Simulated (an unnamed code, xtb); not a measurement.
**Relative energy of two isomers of C5H7ClS**

We compare I, `S=C1CCC[C@@H]1Cl`, a singlet, with II, `CC(=S)/C(C)=C/Cl`, a singlet. Both are isolated molecules in the gas phase, relaxed with PBE-D3(BJ)/def2-SVP; the shapes shown needn't be the lowest conformers.

I (Å):

```yaml
atoms:
  - { symbol: C, position_ang: [-1.8363, 0.4970, -0.8889] }
  - { symbol: C, position_ang: [-0.7783, 0.7481, 0.1740] }
  - { symbol: C, position_ang: [0.4052, -0.1792, -0.1700] }
  - { symbol: C, position_ang: [-0.2409, -1.3003, -1.0061] }
  - { symbol: C, position_ang: [-1.2913, -0.5652, -1.8353] }
  - { symbol: Cl, position_ang: [-0.4807, 0.3434, -3.2076] }
  - { symbol: S, position_ang: [-3.3192, 1.1729, -0.9848] }
  - { symbol: H, position_ang: [-0.5208, 1.8252, 0.2294] }
  - { symbol: H, position_ang: [-1.2288, 0.4981, 1.1594] }
  - { symbol: H, position_ang: [1.1439, 0.3613, -0.7950] }
  - { symbol: H, position_ang: [0.9349, -0.5595, 0.7246] }
  - { symbol: H, position_ang: [0.4707, -1.8774, -1.6272] }
  - { symbol: H, position_ang: [-0.7758, -2.0184, -0.3452] }
  - { symbol: H, position_ang: [-2.0788, -1.1815, -2.3031] }
```

II (Å):

```xyz
14

C    -2.2844    0.9662   -1.3919
C    -0.8458    0.5164   -1.5194
C    -0.3039   -0.4751   -0.5679
C     1.1253   -0.9169   -0.6997
C    -1.1351   -0.9555    0.4047
Cl   -0.6843   -2.1149    1.6021
S     0.1080    1.1388   -2.7238
H    -2.9861    0.1111   -1.4932
H    -2.4766    1.4324   -0.4022
H    -2.5134    1.7047   -2.1796
H     1.8040   -0.0435   -0.6307
H     1.3921   -1.6558    0.0770
H     1.3002   -1.3533   -1.7033
H    -2.1813   -0.6397    0.5105
```

Quicker runs give these differences E(II) − E(I): GFN2-xTB +18.2 kcal/mol; HF/STO-3G +44.8 kcal/mol (at GFN2-xTB geometries); r2SCAN-D4/def2-SVP +10.2 kcal/mol (at GFN2-xTB geometries).

Question: Estimate E(II) − E(I) at the level CCSD(T)/def2-SVP + ΔMP2/def2-TZVPP.

Answer: Calculated at CCSD(T)/def2-SVP + ΔMP2/def2-TZVPP: E(II) − E(I) = +11.0 kcal/mol, so structure I lies lower.

How the difference moves with the method:

| level | geometry | E(II) − E(I) (kcal/mol) | departure from the last row (kcal/mol) | job, with rough time for the two |
| --- | --- | --- | --- | --- |
| GFN2-xTB | GFN2-xTB | +18.2 | +7.2 | optimisation |
| HF/STO-3G | GFN2-xTB | +44.8 | +33.7 | single point, 0.48 s |
| r2SCAN-D4/def2-SVP | GFN2-xTB | +10.2 | −0.8 | single point, 3.9 s |
| PBE-D3(BJ)/def2-SVP | PBE-D3(BJ)/def2-SVP | +8.9 | −2.1 | optimisation, 33 s |
| HF/def2-SVP | PBE-D3(BJ)/def2-SVP | +13.4 | +2.3 | part of the CCSD(T) run |
| MP2/def2-SVP | PBE-D3(BJ)/def2-SVP | +13.1 | +2.1 | part of the CCSD(T) run |
| CCSD(T)/def2-SVP | PBE-D3(BJ)/def2-SVP | +11.9 | +0.9 | single point |
| CCSD(T)/def2-SVP + ΔMP2/def2-TZVPP | PBE-D3(BJ)/def2-SVP | +11.0 |  | single point, 74 s |

As drawn, II has 1 C=C in place of 2 C–C. Structure I has a 5-membered ring, II no ring.

The levels shown agree on the order. The largest departure from CCSD(T)/def2-SVP + ΔMP2/def2-TZVPP is that of HF/STO-3G, 33.7 kcal/mol. The last row adds to CCSD(T) the change of the MP2 difference between the two basis sets, here −0.9 kcal/mol.

With thermal terms from frequencies at re-optimised GFN2-xTB minima (ideal gas, soft modes damped towards free rotors, one conformer each, 298.15 K, 1 atm): the zero-point term adds −2.3 kcal/mol; ΔH is +9.8 and ΔG +7.6 kcal/mol.

The correlated steps freeze 15 core orbitals. Mirror images aren't counted in ΔG. Codes used: unnamed code, xtb 6.7.1; the last row on 4 threads of Arm Neoverse V1 on a shared host.
